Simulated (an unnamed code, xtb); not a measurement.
Pulling on the Sn1–H2 bond in H3NSn (SMILES [NH2][SnH]) (multiplicity 1 held, fragments rigid). Energies count from the point at 1.789 Å.
Geometry at that point (charge 0, multiplicity 1):
```xyz
5

Sn    -0.11928     0.17665     0.24402
H     -0.57265     1.36858    -1.01025
N      0.67638    -1.05570    -1.15735
H      0.70028    -0.86642    -2.14802
H      1.10168    -1.94472    -0.94111
```

```csv
level,energy at R = 5.724 Å (eV),cost
GFN2-xTB,3.801,-
U-HF/def2-SVP,1.991,-
R-MP2/def2-SVP,3.865,-
U-MP2/def2-SVP,2.561,-
R-SCS-MP2/def2-SVP,3.502,-
U-SCS-MP2/def2-SVP,2.664,-
R-CCSD/def2-SVP,2.993,-
U-CCSD/def2-SVP,2.699,-
R-CCSDT(Q)/def2-SVP,2.717,-
"CASSCF(2,2)/def2-SVP",2.508,-
"SC-NEVPT2 on CASSCF(2,2)/def2-SVP",2.593,×1
"FIC-NEVPT4(SD) on CASSCF(2,2)/def2-SVP",2.677,×1
"FIC-MRCISD on CASSCF(2,2)/def2-SVP",2.699,-
"FIC-MRCISD+Q on CASSCF(2,2)/def2-SVP",2.717,×1
```

The rows run from 1.991 (U-HF/def2-SVP) to 3.865 eV (R-MP2/def2-SVP). At this length R-CCSD ends too high (2.993 eV, against 2.699 eV from U-CCSD and 2.717 eV from FIC-MRCISD+Q), as do R-MP2 and R-SCS-MP2: this is a failure of these methods on a closed-shell reference once the bond is broken, not the bond's true energy.

Restricted levels (R-, RO-) in cc, def2 and unpolarised 6-31G sets keep to the state of the molecule at rest. U- levels take the lowest unrestricted solution at each point, which mixes spins at long bonds. Active spaces are followed from a long bond inwards. Curves can end on different states.

Correlated levels freeze the cores. Filled d and f shells under p-block atoms count as core.

Doubts at one or more of the structures used: a spin-contaminated determinant (U-HF/def2-SVP, U-MP2/def2-SVP, U-SCS-MP2/def2-SVP, U-CCSD/def2-SVP); a restricted determinant that unrestricted orbitals would lower (R-MP2/def2-SVP, R-SCS-MP2/def2-SVP, R-CCSD/def2-SVP, R-CCSDT(Q)/def2-SVP); other coupled-cluster roots lie near (R-CCSD/def2-SVP, R-CCSDT(Q)/def2-SVP); T1 above 0.05 (R-CCSD/def2-SVP, R-CCSDT(Q)/def2-SVP).

The values were computed with the unnamed code with Gaussian orbitals; xtb for the GFN methods. Values without a source in brackets are computed. In def2 rows elements past Kr take small-core potentials, without spin–orbit coupling. The GFN methods have no spin term and hold the electronic entropy of 300 K.

Costs are rough ratios of core time to FIC-NEVPT4(SD) on CASSCF(2,2)/def2-SVP (about 2.0 s over the structures, on one shared machine); a dash marks a level with no comparable run of its own.
